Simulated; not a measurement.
Reaction (redistribution): `C[CH2][SbH2]` + `[SH][Mg][SH]` → `C[CH2][SbH][SH]` + `[MgH][SH]`

Calculated with an electronic-structure code (gas phase, PBE0-D4/def2-TZVP geometries, no zero-point term in ΔE). CCSD(T)/CBS adds triple-zeta CCSD(T) − MP2 to the extrapolated MP2 energy (def2 sets, frozen cores). DFT in def2-TZVPP. Elements past krypton have def2 core potentials. For Mg, Sb outer-core shells are correlated without core-valence functions, which leaves a few kJ/mol of doubt a bond. Each species was taken in one conformer, which may not be the lowest.

```
        level  ΔE (kcal/mol)
       PBE-D4           17.3
HF/def2-QZVPP           20.7
```

(1) What does CCSD(T)/CBS give? (An estimate is asked.)

Largest T1 diagnostic among the species: 0.012.

Results:

(1) The calculation gave: +19.3 kcal/mol. The listed levels differ from it by -2.0, 1.4 kcal/mol.

The D4 term adds −1.5 kcal/mol with B3LYP and −0.8 kcal/mol with PBE0; it sums over pairs of atoms, weighted by their polarisabilities, and B3LYP, whose exchange is more repulsive, gets the larger term. In def2-TZVPP, CCSD(T) changes the Hartree–Fock value by −0.9 kcal/mol (the triples alone add −0.5 kcal/mol) and MP2 changes it by −1.1 kcal/mol. From PBE to PBE0 (25 % exact exchange), in def2-TZVPP and without D4, ΔE moves by +1.0 kcal/mol.

B3LYP here is the variant with VWN-RPA as its local correlation; programs differ in this.

CCSD(T)/CBS has its own doubt, a few kJ/mol and more with outer-core shells, so smaller differences from it don't rank the levels.

Wall-clock times of runs on species here (4 to 11 atoms): PBE-D4/def2-TZVPP single point (4 runs), 0.65 to 3.6 s each; PBE0-D4/def2-TZVP relaxation (4 runs), 3.2 to 30 s each; MP2/def2-QZVPP single point (2 runs), 24 to 29 s each; CCSD(T)/def2-TZVPP single point (4 runs), 2.3 s to 3.8 min each. They ran on 2 to 4 threads of Arm Neoverse V1 (where recorded). Some hosts were shared, and the program was a development build.
